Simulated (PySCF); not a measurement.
Question: What does the GFN2-xTB structure of `O=CO[C@H]1C=C(Cl)C1` look like in three dimensions?

Answer: 
```xyz
13
C5H5ClO2 angstrom
O      2.825   -0.772    0.126
C      2.417    0.332   -0.080
O      1.155    0.726   -0.104
C      0.148   -0.249    0.146
C     -0.908    0.170    1.141
C     -1.878    0.108    0.229
Cl    -3.559    0.321    0.265
C     -0.984   -0.278   -0.918
H      3.057    1.206   -0.286
H      0.626   -1.213    0.342
H     -0.854    0.414    2.183
H     -0.873    0.483   -1.686
H     -1.178   -1.246   -1.375
```

Orientation and origin are arbitrary. Atoms count from 1 in this order. The C–O distances run from 1.194 Å (O1=C2, drawn double) to 1.424 Å (O3–C4, drawn single), a spread of 0.230 Å. Of the pairs four or more bonds apart, O1···H10 is among the closest relative to their van der Waals radii: 2.25 Å, 83 % of the sum of Bondi's values. The 4-membered ring C4–C5–C6–C8 has internal angles of 84.6° to 95.8° (sum 360°, against 360° for a flat polygon); it is planar, 0.01 Å rms from its mean plane, widest ring torsion 2°. The C–C distances run from 1.333 Å (C5=C6, drawn double) to 1.554 Å (C4–C8, drawn single), a spread of 0.221 Å.

Bonds between heavy atoms (Å): O1=C2 1.194, C2–O3 1.322, O3–C4 1.424, C4–C5 1.511, C5=C6 1.333, C6–Cl7 1.695, C6–C8 1.505, C4–C8 1.554.

Structure optimised with GFN2-xTB, isolated species.

Whether it is a minimum is left open (no frequencies). The numbers are those of one conformer (O1–C2–O3–C4 0°, C2–O3–C4–C5 132°).

These are computed values.

Cost: the PBE0/pcSseg-1 NMR shielding run behind this (13 atoms in its input) needed 37 s of wall time on one thread (processor not recorded).
